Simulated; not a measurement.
Species: Sc2+. Configuration: [Ar] 3d1 (the NIST ground configuration). Method: scalar-relativistic Kohn-Sham, SOGGA, spin-polarised, spherical densities, point nucleus; open shells are filled with parallel spins first; computed with a radial shooting solver on a logarithmic mesh with Libxc functionals.

Unscreened Slater integrals over Kohn-Sham orbitals (hartree). They are taken over the spin-up orbitals.

integral      value
F0(3d,3d)   0.59127
F2(3d,3d)   0.27174
F4(3d,3d)   0.16872
F0(3d,3p)   0.66858
F2(3d,3p)   0.31181
G1(3d,3p)   0.38971
G3(3d,3p)   0.23312
F0(3d,3s)   0.68927
G2(3d,3s)   0.29163
F0(3d,2p)   0.83522
F2(3d,2p)   0.12913
G1(3d,2p)  0.085196
G3(3d,2p)  0.048101
F0(3p,3p)   0.77675
F2(3p,3p)   0.38995
F0(3p,3s)   0.80573
G1(3p,3s)   0.53534
F0(3p,2p)    1.0581
F2(3p,2p)   0.19882
G0(3p,2p)  0.078203
G2(3p,2p)  0.080493
F0(3s,3s)   0.83825
F0(3s,2p)    1.1157
G1(3s,2p)  0.088850
F0(2p,2p)    2.9714
F2(2p,2p)    1.3905

Derived for the open shells (J is the average intra-shell exchange parameter used in DFT+U). 3d: Racah B = F2/49 - 5 F4/441 = 0.003633 hartree, C = 35 F4/441 = 0.01339 hartree, C/B = 3.69, F4/F2 = 0.621, J = (F2 + F4)/14 = 0.03146 hartree.

The calculation behind this took 0.1 s of wall time on one thread (processor not recorded).
